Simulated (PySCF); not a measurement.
Members of one series of related molecules.

All values: wB97X-D/def2-SVPD (PySCF) at GFN2-xTB geometries, gas phase, one conformer each. Core orbitals are frozen in the response; Δα² is half the sum of the squared differences of the principal polarisabilities.

**Question.** Rank by mean static polarisability, highest first.
A. `S([SiH2]C=C)C(C=O)=C=O`
B. `C#C[SiH2]SC(=C=O)C=O`
C. `O=C=C(C=O)S[SiH2]C=O`
D. `C(=C(S[SiH3])C=O)=O`
E. `CO[SiH2]SC(=C=O)C=O`

**Answer.** A (17.10 Å³), B (16.43 Å³), C (15.66 Å³), E (15.39 Å³), D (13.52 Å³).

**Question.** Rank by dipole moment, highest first.
A. `[CH3:1][O:2][SiH2:3][S:4][C:5](=[C:6]=[O:7])[CH:8]=[O:9]` with C1–O2–Si3–S4 176°, O2–Si3–S4–C5 -45°, Si3–S4–C5–C6 145°, S4–C5–C8–O9 5°
B. `[O:1]=[C:2]=[C:3]([CH:4]=[O:5])[S:6][SiH2:7][CH:8]=[O:9]` with C2–C3–C4–O5 180°, C2–C3–S6–Si7 -179°, C3–S6–Si7–C8 179°, S6–Si7–C8–O9 158°
C. `[CH2:1]=[CH:2][SiH2:3][S:4][C:5](=[C:6]=[O:7])[CH:8]=[O:9]` with C1–C2–Si3–S4 150°, C2–Si3–S4–C5 -68°, Si3–S4–C5–C6 173°, S4–C5–C8–O9 2°

**Answer.** B (5.61 D), C (2.34 D), A (1.82 D).

All values together:

| SMILES | change | formula | μ (D) | HOMO (eV) | LUMO (eV) | α (Å³) | Δα (Å³) | electrons | α per electron (Å³) |
| --- | --- | --- | --- | --- | --- | --- | --- | --- | --- |
| O=C=C(C=O)S[SiH3] | parent | C3H4O2SSi | 2.42 | -8.45 | -0.74 | 13.52 | 8.85 | 68 | 0.199 |
| C=C[SiH2]SC(=C=O)C=O | H on Si replaced by vinyl | C5H6O2SSi | 2.34 | -8.40 | -0.66 | 17.10 | 10.15 | 82 | 0.208 |
| O=C=C(C=O)S[SiH2]C=O | H on Si replaced by CHO | C4H4O3SSi | 5.61 | -8.42 | -1.11 | 15.66 | 10.91 | 82 | 0.191 |
| CO[SiH2]SC(=C=O)C=O | H on Si replaced by OCH3 | C4H6O3SSi | 1.82 | -8.57 | -0.57 | 15.39 | 7.13 | 84 | 0.183 |
| C#C[SiH2]SC(=C=O)C=O | H on Si replaced by ethynyl | C5H4O2SSi | 2.39 | -8.51 | -0.74 | 16.43 | 7.72 | 80 | 0.205 |

Conformers: `[O:1]=[C:2]=[C:3]([CH:4]=[O:5])[S:6][SiH3:7]` with C2–C3–C4–O5 180°, C2–C3–S6–Si7 180°; `[CH2:1]=[CH:2][SiH2:3][S:4][C:5](=[C:6]=[O:7])[CH:8]=[O:9]` with C1–C2–Si3–S4 150°, C2–Si3–S4–C5 -68°, Si3–S4–C5–C6 173°, S4–C5–C8–O9 2°; `[O:1]=[C:2]=[C:3]([CH:4]=[O:5])[S:6][SiH2:7][CH:8]=[O:9]` with C2–C3–C4–O5 180°, C2–C3–S6–Si7 -179°, C3–S6–Si7–C8 179°, S6–Si7–C8–O9 158°; `[CH3:1][O:2][SiH2:3][S:4][C:5](=[C:6]=[O:7])[CH:8]=[O:9]` with C1–O2–Si3–S4 176°, O2–Si3–S4–C5 -45°, Si3–S4–C5–C6 145°, S4–C5–C8–O9 5°; `[CH:1]#[C:2][SiH2:3][S:4][C:5](=[C:6]=[O:7])[CH:8]=[O:9]` with C2–Si3–S4–C5 64°, Si3–S4–C5–C6 -170°, S4–C5–C8–O9 -2°.

**Question.** Give the shifts from the parent, `O=C=C(C=O)S[SiH3]`.

**Answer.** 
```
              SMILES  change in μ (D)  change in HOMO (eV)  change in LUMO (eV)  change in mean α (Å³)
C=C[SiH2]SC(=C=O)C=O            -0.08                +0.05                +0.08                  +3.58
O=C=C(C=O)S[SiH2]C=O            +3.19                +0.03                -0.37                  +2.14
 CO[SiH2]SC(=C=O)C=O            -0.60                -0.12                +0.17                  +1.87
C#C[SiH2]SC(=C=O)C=O            -0.03                -0.06                 0.00                  +2.91
```

Timing: 5 timed runs behind this (TDDFT wB97X-D/def2-SVPD; inputs of 11 to 15 atoms) took 53 s to 1.8 min of wall time each (median 75 s), on one thread of Arm Neoverse N1 or Arm Neoverse V1. The hosts were shared, so the times are rough.
